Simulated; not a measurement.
Species: B3+. Configuration: 2s2 (not the ground configuration). All-electron calculation, scalar-relativistic Kohn-Sham, XLYP, spin-unpolarised, spherical densities, point nucleus. Program: a radial shooting solver on a logarithmic mesh with Libxc functionals.

Normalised radial functions P(r) = r R(r), r in bohr:

```
   r/bohr * 2s (the largest magnitude, 0.947, reaches the edge; | marks zero)
  0.01477                             |  *
   0.0179                             |   *
  0.02169                             |   *
  0.02628                             |    *
  0.03184                             |     *
  0.03858                             |      *
  0.04674                             |       *
  0.05664                             |        *
  0.06862                             |         *
  0.08315                             |          *
   0.1007                             |           *
   0.1221                             |            *
   0.1479                             |             *
   0.1792                             |            *
   0.2172                             |           *
   0.2631                             |         *
   0.3188                             |     *
   0.3863                             |*
   0.4681                        *    |
   0.5672                 *           |
   0.6872          *                  |
   0.8327     *                       |
    1.009  *                          |
    1.222   *                         |
    1.481      *                      |
    1.795            *                |
    2.175                  *          |
    2.635                       *     |
    3.193                           * |
    3.869                            *|
```

2s: eigenvalue -59.808 eV, 1 radial node at r = 0.398 bohr, <r> = 1.26 bohr, 90 % of the charge inside 1.93 bohr.

The run behind this took 0.05 s of wall time on one thread (processor not recorded).
